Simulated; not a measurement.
Consider the cleavage of the Zn–Al bond: `[OH][AlH][Zn][F]` + HBr → `[F][Zn][Br]` + `[OH][AlH2]`.

Gas-phase electronic energies from the program, PBE0-D4/def2-TZVP geometries. CCSD(T)/CBS adds triple-zeta CCSD(T) − MP2 to the extrapolated MP2 energy (def2 sets, frozen cores). This one scheme is used for every species. DFT in def2-TZVPP. For Br outer-core shells are correlated without core-valence functions, which leaves a few kJ/mol of doubt a bond. Scalar relativity is left out up to krypton. One conformer a species, not always the lowest.

`[OH][AlH][Zn][F]`:

```xyz
6

O     0.888   -1.489   -0.207
Al   -0.157   -0.366    0.522
Zn   -0.388    1.719   -0.734
F    -0.561    3.231   -1.637
H     1.082   -2.350    0.162
H    -0.864   -0.745    1.894
```

HBr:

Z-matrix (Å, degrees):
```
Br
H 1 1.420
```

`[F][Zn][Br]`:

Cartesian coordinates in Å:
```
F -1.398 1.276 0.148
Zn -0.115 0.105 0.012
Br 1.512 -1.381 -0.160
```

`[OH][AlH2]`:

Cartesian coordinates in Å:
```
O -0.669 -0.545 0.858
Al 0.093 0.334 -0.376
H -0.241 -1.243 1.348
H 1.596 0.006 -0.760
H -0.779 1.449 -1.070
```

| level | ΔE (kJ/mol) | difference from CCSD(T)/CBS |
| --- | --- | --- |
| LDA (SPW92) | -59.3 | 31.6 |
| r2SCAN0-D4 | -87.0 | 3.9 |
| PBE | -62.4 | 28.5 |
| r2SCAN | -78.8 | 12.1 |
| LC-ωPBE | -84.3 | 6.6 |
| MP2/def2-SVP | -99.7 | -8.8 |
| CCSD/def2-TZVPP | -87.9 | 3.0 |
| CCSD(T)/def2-TZVPP | -84.1 | 6.8 |
| HF/CBS(def2) | -122.3 | -31.4 |
| CCSD/CBS(def2) | -94.6 | -3.7 |
| CCSD(T)/CBS | -90.9 | 0 |

Largest T1 diagnostic among the species: 0.016.

From r2SCAN to r2SCAN0 (25 % exact exchange), in def2-TZVPP and without D4, ΔE moves by −8.4 kJ/mol. In def2-TZVPP, CCSD(T) changes the Hartree–Fock value by +33.6 kJ/mol (the triples alone add +3.8 kJ/mol) and MP2 by +27.9 kJ/mol.

Wall times of runs on species here (2 to 6 atoms): CCSD(T)/def2-SVP single point (2 runs), 0.45 to 0.51 s each on 2 threads; LC-wPBE/def2-TZVPP single point (4 runs), 0.55 to 2.9 s each on 2 to 4 threads; r2SCAN0-D4/def2-TZVPP single point (4 runs), 0.9 to 7 s each on 2 to 4 threads; PBE0-D4/def2-TZVP vibrational analysis (4 runs), 3.5 to 97 s each on 2 to 4 threads. They ran on AMD EPYC 7R13 or Arm Neoverse V1 (where recorded). Some hosts were shared, so the times are rough. The program was a development build.
